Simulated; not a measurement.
Species: the aluminium ion Al+. Configuration: [He] 2s1 2p6 3s2 4f1 (not the ground configuration).

Method: non-relativistic Kohn-Sham, XLYP, spin-unpolarised, spherical densities, point nucleus; computed with a radial shooting solver on a logarithmic mesh with Libxc functionals.

Energy parts (hartree):
total: -237.61058
kinetic: 237.27276
electron-nucleus: -556.03014
Hartree: 98.59641
exchange-correlation: -17.44961

Orbitals (lengths in bohr, moments of r in powers of bohr):
| orbital | occ. | eigenvalue (hartree) | <r> | <r^2> |
|---|---|---|---|---|
| 1s | 2 | -57.00017 | 0.1204 | 0.01952 |
| 2s | 1 | -5.18914 | 0.6113 | 0.4458 |
| 2p | 6 | -3.81756 | 0.5759 | 0.4168 |
| 3s | 2 | -0.87398 | 2.039 | 4.768 |
| 4f | 1 | -0.08631 | 8.648 | 83.67 |

The highest occupied level is 4f at -2.349 eV. Summed over all electrons, <r^2> = 96.19 bohr^2, which gives a Langevin (diamagnetic) susceptibility term of -76.2 x 10^-6 cm^3/mol. The density falls to 0.001 e/bohr^3 at r = 3.61 bohr.

Empty levels of this run are not shown, since the potential may be unsettled where no density lies.

Cost: the run behind this took 0.13 s of wall time on one thread (processor not recorded).
